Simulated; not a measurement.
C₂H₄NO (SMILES CC([NH])=O), doublet, at a GFN2-xTB geometry.

The input:
Input:
```yaml
crystal:
  periodic: [false, false, false]
  atoms:
    - {symbol: O, position_ang: [0.52038037, 1.10899932, 0.47787017]}
    - {symbol: C, position_ang: [0.07362476, 0.04155692, 0.01629218]}
    - {symbol: N, position_ang: [0.97908963, -0.79537771, -0.38307541]}
    - {symbol: C, position_ang: [-1.37266602, -0.31112209, -0.09746586]}
    - {symbol: H, position_ang: [-1.87439289, 0.42856119, -0.71790388]}
    - {symbol: H, position_ang: [-1.47291315, -1.29927869, -0.53410739]}
    - {symbol: H, position_ang: [-1.82638734, -0.28731230, 0.89115672]}
    - {symbol: H, position_ang: [1.95127056, -0.52892976, -0.29353686]}
basis:
  gaussian:
    orbitals: def2-SV_P_.json
hamiltonian:
  xc: b3lyp
magnetization: {spin_polarized: true, initial_magnetization: 1}
```
The basis file holds def2-SV(P) in the JSON format of the Basis Set Exchange.

Give the <S^2> at the level B3LYP/def2-SV(P).

0.755

What is the computed total energy (B3LYP/def2-SV(P))?

-208.3586 Eh

What number of basis functions does B3LYP/def2-SV(P) give?

64
